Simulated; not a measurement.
Results of a calculation; reference values are marked as such.
Exchange energies: the exact (Fock) value of the Kohn-Sham orbitals and density-functional approximations, as 100 (|E| - |E exact|)/|E exact|, negative where the magnitude is too small. Species: Ge3+ [Ar] 3d10 4s1; He [He]; N [He] 2s2 2p3; Mc [Rn] 5f14 6d10 7s2 7p3; Al+ [Ne] 3s2. Code: a radial shooting solver on a logarithmic mesh with Libxc functionals. Model: non-relativistic Kohn-Sham, r2SCAN, spin-polarised, spherical densities, point nucleus; meta-GGA in the generalised Kohn-Sham scheme. Every spin shell is full or empty, so the densities are truly spherical. Functionals are evaluated on that one density, not self-consistently.

functional           Ge3+        He         N        Mc       Al+
exact (hartree)  -76.6647  -1.02091  -6.59146  -620.501  -17.8744
LDA                 -5.74    -13.71    -10.59     -3.27     -8.45
B88                 +0.18     +0.17     -0.05     0.00     +0.08
PBE                 -0.31     -0.97     -0.71     -0.37     -0.46
PW91                +0.13     -0.66     -0.34     -0.01     -0.05
OPTX                +0.91     +0.22     +0.01     +2.26     +0.03
AM05                -5.21    -10.46     -8.67     -3.13     -7.29
G96                 +0.43     +0.47     -0.03     +0.43     +0.12
EV93                +0.28     +5.15     +3.14     -0.64     +1.73
APBE                +0.57     +0.66     +0.67     +0.13     +0.75
TPSS                +0.07     +0.57     +0.44     -0.54     +0.35
revTPSS             -0.66     +0.50     +0.04     -0.91     -0.28
r2SCAN              +0.07     +0.59     +0.01     -0.29     +0.08
MS2                 -0.29     +0.79     +0.45     -0.72     +0.27
Tao-Mo              -0.52     +0.79     +0.38     -0.86     +0.07
TASK                -2.44     +0.59     -2.49     -1.62     -2.99

Run times: 5 timed runs behind this took 0.06 to 0.31 s of wall time each (median 0.1 s), on one thread (processor not recorded).
